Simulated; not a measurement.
The numbers below are computed, except where a source is named.
Species: Se+. Configuration: [Ar] 3d10 4s2 4p3.

Code: a radial shooting solver on a logarithmic mesh with Libxc functionals. Model: scalar-relativistic Kohn-Sham, BLYP, spin-polarised, spherical densities, finite nucleus; open shells are filled with parallel spins first; Fermi nuclear charge, rms radius 4.14 fm.

Energy parts (eV):
total: -66124.815
kinetic: 67479.081
electron-nucleus: -159071.415
Hartree: 27862.568
exchange-correlation: -2395.048

Orbitals (lengths in bohr, moments of r in powers of bohr; r(max) is where P^2 peaks; r(90%) holds 90 % of the orbital's charge):
1s up: occ. 1; eigenvalue (eV) -12518.29; <r> 0.04408; <1/r> 34.56; r(max) 0.02880; r(90%) 0.0788
1s down: occ. 1; eigenvalue (eV) -12518.12; <r> 0.04408; <1/r> 34.56; r(max) 0.02880; r(90%) 0.0788
2s up: occ. 1; eigenvalue (eV) -1617.665; <r> 0.1960; <1/r> 7.631; r(max) 0.1645; r(90%) 0.303
2s down: occ. 1; eigenvalue (eV) -1617.574; <r> 0.1960; <1/r> 7.631; r(max) 0.1645; r(90%) 0.303
2p up: occ. 3; eigenvalue (eV) -1424.406; <r> 0.1711; <1/r> 7.476; r(max) 0.1317; r(90%) 0.279
2p down: occ. 3; eigenvalue (eV) -1424.246; <r> 0.1711; <1/r> 7.475; r(max) 0.1317; r(90%) 0.279
3s up: occ. 1; eigenvalue (eV) -223.4299; <r> 0.5743; <1/r> 2.488; r(max) 0.5021; r(90%) 0.857
3s down: occ. 1; eigenvalue (eV) -223.2051; <r> 0.5741; <1/r> 2.488; r(max) 0.5022; r(90%) 0.856
3p up: occ. 3; eigenvalue (eV) -163.0249; <r> 0.5899; <1/r> 2.336; r(max) 0.5000; r(90%) 0.903
3p down: occ. 3; eigenvalue (eV) -162.7732; <r> 0.5895; <1/r> 2.336; r(max) 0.5002; r(90%) 0.902
3d up: occ. 5; eigenvalue (eV) -63.3135; <r> 0.6319; <1/r> 2.029; r(max) 0.4522; r(90%) 1.05
3d down: occ. 5; eigenvalue (eV) -62.9751; <r> 0.6286; <1/r> 2.035; r(max) 0.4521; r(90%) 1.04
4s up: occ. 1; eigenvalue (eV) -27.5749; <r> 1.741; <1/r> 0.7583; r(max) 1.496; r(90%) 2.58
4s down: occ. 1; eigenvalue (eV) -25.2722; <r> 1.745; <1/r> 0.7616; r(max) 1.479; r(90%) 2.60
4p up: occ. 3; eigenvalue (eV) -16.0665; <r> 2.101; <1/r> 0.6211; r(max) 1.745; r(90%) 3.18
4p down: occ. 0; eigenvalue (eV) -13.8553; <r> 2.166; <1/r> 0.6082; r(max) 1.746; r(90%) 3.33

The highest occupied level is 4p up at -16.066 eV. The spin density at the nucleus is -0.7610 e/bohr^3 (1s -0.3037, 2s 0.1033, 3s 0.1027, 4s -0.6632).

Run on one thread of a shared host, so times are rough (Arm Neoverse N1): 0.29 s of CPU time, 0.29 s wall, 20 iterations on 2314 mesh points.
